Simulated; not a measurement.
The numbers below are computed, except where a source is named.
Question: These are the eigenvalues of the occupied orbitals of an atom or ion with whole-number occupations (hartree). Level of theory: Dirac Kohn-Sham, BLYP, spin-unpolarised, spherical densities, finite nucleus; Fermi nuclear charge, rms radius of each element as measured or else 0.836 A^(1/3) + 0.57 fm (a radial shooting solver on a logarithmic mesh with Libxc functionals).

orbital  eigenvalue
1s1/2     -4799.669
2s1/2     -977.6902
2p1/2     -948.1343
2p3/2     -773.9131
3s1/2     -310.0814
3p1/2     -296.5417
3p3/2     -255.3778
3d3/2     -234.0975
3d5/2     -225.9330
4s1/2     -133.3022
4p1/2     -127.1438
4p3/2     -114.4348
4d3/2     -104.8353
4d5/2     -102.3549
4f5/2     -90.69657
4f7/2     -89.93722

Which element is it, and in what charge state? The configuration may be excited. Open shells, if any, are shared by 2j + 1.

Answer: Z = 96, curium, charge +48: Cm48+ in [Kr] 4d10 4f2. The list shows which subshells hold electrons but not how many an open one holds; the 1s level, -4799.7 hartree, gives Z - s = 98.0 by -(Z - s)^2/2, which with screening and relativity narrows Z to a few neighbours, and the depths of the outer levels then fix element, charge and occupations together.

Cost: the calculation behind this took 0.12 s on one thread (processor not recorded).
